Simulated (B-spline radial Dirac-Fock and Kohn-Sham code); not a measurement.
# Photoemission from U at 1190 eV, detector at θ = 60°, φ = 180°

System: neutral uranium, configuration [Rn] 5f3 6d1 7s2. These are calculated numbers from a radial B-spline solver; the model is Dirac-Hartree-Slater photoionisation with a Latter tail; cross sections with all multipoles, angular parameters from the dipole term and its interference with E2. Thresholds are tabulated edges, those marked * orbital energies of the model. For linearly polarised light dσ/dΩ = σ/(4π) [1 + β P₂(cos θ) + (δ + γ cos²θ) sin θ cos φ], with θ from the polarisation vector and φ the angle between the beam and the projection of the electron momentum on the plane normal to the polarisation. The dipole factor is 1 + βP₂ and the non-dipole term is the rest of the bracket. Open shells are filled statistically over j.

```csv
subshell,threshold (eV),σ (kb),β,γ,δ,dipole factor,non-dipole term,dσ/dΩ (kb/sr)
4p3/2,1043.0,139,0.11,-0.09,0.172,0.986,-0.129,9.49
4d3/2,778.3,191,0.20,0.13,0.141,0.975,-0.152,12.5
4d5/2,736.2,302,0.58,0.23,0.099,0.927,-0.134,19.1
4f5/2,388.2,502,0.80,-0.02,0.037,0.900,-0.028,34.8
4f7/2,377.4,646,0.83,-0.02,0.038,0.896,-0.030,44.5
5s,321.0,13.9,1.59,0.65,0.002,0.802,-0.144,0.725
5p1/2,257.0,11.6,1.17,0.60,0.011,0.853,-0.139,0.660
5p3/2,192.0,41.6,1.18,0.34,0.012,0.853,-0.085,2.54
5d3/2,102.8,44.0,0.91,0.14,0.005,0.886,-0.035,2.98
5d5/2,94.20,65.9,1.18,0.11,0.003,0.853,-0.026,4.33
5f5/2,8.23*,8.11,1.01,0.03,0.035,0.874,-0.036,0.541
5f7/2,7.24*,10.2,1.03,0.03,0.037,0.872,-0.038,0.675
6s,51.67*,3.18,1.63,0.60,0.001,0.796,-0.130,0.168
6p1/2,33.53*,2.33,1.31,0.58,-0.002,0.837,-0.123,0.132
6p3/2,23.99*,7.22,1.26,0.33,0.003,0.843,-0.073,0.442
6d3/2,4.31*,0.328,0.98,0.13,0.000,0.878,-0.027,0.0222
6d5/2,3.72*,0.441,1.23,0.09,0.000,0.846,-0.020,0.0290
7s,5.54*,0.330,1.64,0.59,0.001,0.795,-0.128,0.0175
```
